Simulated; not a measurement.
Series: metal phthalocyanines. Gas-phase values, no solvent. Each species was relaxed from one start; no search for lower structures was made at this level. Multiplicities of some members were assumed. In the def2 sets, heavy atoms carry core potentials.

All values below come from PBE-D3(BJ)/def2-SVP.

```tsv
species	coordination number	charge on the central atom (Mulliken) (e)	vertical ionisation energy (Delta-SCF) (eV)
Co, multiplicity 2 (Co phthalocyanine, multiplicity 2)	4	(withheld)	–
Ni, multiplicity 1 (Ni phthalocyanine)	4	0.50	6.35
Zn, multiplicity 1 (Zn phthalocyanine)	4	0.69	6.34
Pt, multiplicity 1 (Pt phthalocyanine)	4	0.53	6.44
chloroaluminium, multiplicity 1	(withheld)	(withheld)	6.47
F16, Zn (hexadecafluoro Zn phthalocyanine)	4	0.70	(withheld)
```

What belongs in the gaps?


- Co, multiplicity 2 (Co phthalocyanine, multiplicity 2), charge on the central atom (Mulliken) (e): 0.65
- chloroaluminium, multiplicity 1, coordination number: 5
- chloroaluminium, multiplicity 1, charge on the central atom (Mulliken) (e): 0.84
- F16, Zn (hexadecafluoro Zn phthalocyanine), vertical ionisation energy (Delta-SCF) (eV): 6.79
